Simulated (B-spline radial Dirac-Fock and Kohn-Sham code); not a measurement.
# Electron momentum distribution of Th⁷⁺: Compton profiles

System: Th⁷⁺, configuration 1s2 2s2 2p6 3s2 3p6 3d10 4s2 4p6 4d10 4f14 5s2 5p6 5d10 6s2 6p3.

Method: the impulse approximation on configuration-average Dirac-Fock orbitals. Computed with a B-spline atomic structure program. pz is in atomic units of momentum; subshell profiles are per electron, for a selection of subshells; open shells are spread over both j values by their weights.

| pz | J total | J 2s1/2 | J 6s1/2 | J 6p3/2 |
| --- | --- | --- | --- | --- |
| 0 | 8.041 | 0.0275 | 0.523 | 0.383 |
| 0.1 | 8.024 | 0.0275 | 0.516 | 0.383 |
| 0.14 | 8.007 | 0.0275 | 0.509 | 0.383 |
| 0.2 | 7.973 | 0.0275 | 0.494 | 0.382 |
| 0.28 | 7.907 | 0.0275 | 0.467 | 0.381 |
| 0.4 | 7.771 | 0.0275 | 0.415 | 0.374 |
| 0.56 | 7.522 | 0.0275 | 0.333 | 0.355 |
| 0.79 | 7.070 | 0.0275 | 0.217 | 0.299 |
| 1.1 | 6.413 | 0.0274 | 0.107 | 0.192 |
| 1.6 | 5.556 | 0.0273 | 0.0549 | 0.0621 |
| 2.2 | 4.784 | 0.0271 | 0.0507 | 0.0288 |
| 3.1 | 3.666 | 0.0267 | 0.0204 | 0.0224 |
| 4.4 | 2.654 | 0.0259 | 0.00631 | 0.00486 |
| 6.2 | 2.011 | 0.0244 | 0.00429 | 0.00270 |
| 8.8 | 1.294 | 0.0216 | 0.000837 | 0.000993 |
| 12 | 0.7705 | 0.0176 | 0.000655 | 0.000273 |
| 18 | 0.3669 | 0.0104 | 0.000109 | 0.000157 |
| 25 | 0.1825 | 0.00461 | 6.55e-05 | 2.71e-05 |
| 35 | 0.08074 | 0.00131 | 2.54e-05 | 1.77e-05 |
| 49 | 0.03267 | 0.000664 | 3.20e-06 | 9.43e-06 |
| 70 | 0.01209 | 0.000595 | 2.02e-06 | 2.13e-06 |

J(0) = 8.041. The 6s1/2 subshell gives the largest part, 13 %.

Mean momentum ⟨p⟩ by subshell (a.u.): 1s1/2 107, 2s1/2 38.0, 2p1/2 49.4, 2p3/2 40.3, 3s1/2 18.9, 3p1/2 22.5, 3p3/2 19.8, 3d3/2 23.8, 3d5/2 22.9, 4s1/2 10.1, 4p1/2 11.3, 4p3/2 10.2, 4d3/2 11.4, 4d5/2 11.1, 4f5/2 12.0, 4f7/2 11.9, 5s1/2 4.92, 5p1/2 5.28, 5p3/2 4.77, 5d3/2 4.84, 5d5/2 4.69, 6s1/2 2.33, 6p1/2 2.43, 6p3/2 2.23.
